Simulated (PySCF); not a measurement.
Isomers of C2H11GeNSi. Method: PySCF, PBE0-D3(BJ)/def2-SVP geometry optimisation, gas phase. Energies are electronic, without zero-point or thermal terms, for one conformer each. No frequencies were run at this level. Point groups hold within 0.08 Å.

Task: Order them by energy at this level, lowest first, and give relative energies in kcal/mol.
A. `[CH3:1][N:2]([CH3:3])[SiH2:4][GeH3:5]` with C1–N2–Si4–Ge5 158°
B. `[CH3:1][CH2:2][NH:3][SiH2:4][GeH3:5]` with C1–C2–N3–Si4 83°, C2–N3–Si4–Ge5 49°

Result: B (0.0), A (7.2).

As drawn, the lower has an N–H bond, which the higher lacks.

| SMILES | E (Eh) | E rel (kcal/mol) | dipole (D) | point group | A, B, C (MHz) |
| --- | --- | --- | --- | --- | --- |
| CCN[SiH2][GeH3] | -2503.09894 | 0.0 | 1.60 | C1 | 4165, 1054, 929.2 |
| CN(C)[SiH2][GeH3] | -2503.08743 | 7.2 | 1.23 | C1 | 5280, 1063, 939.8 |

Task: How do the relative energies change in single points at PBE0/def2-SVPD (no added dispersion term) on the same geometries?

Result: 
```
           SMILES  PBE0-D3(BJ)/def2-SVP (kcal/mol)  PBE0/def2-SVPD (kcal/mol)  shift
  CCN[SiH2][GeH3]                              0.0                        0.0    0.0
CN(C)[SiH2][GeH3]                              7.2                        8.3   +1.1
```

Each column counts from its own lowest isomer. The order is unchanged; the largest shift is 1.1 kcal/mol.

Wall times with 16 atoms in the input: TDDFT PBE0/def2-SVPD (2 runs), 35 to 43 s each; PBE0-D3(BJ)/def2-SVP geometry optimisation (2 runs), 1.7 to 2 min each. They ran on one thread of Arm Neoverse V1 (where recorded). Each time covers all that its run computed. Some hosts were shared with other jobs.
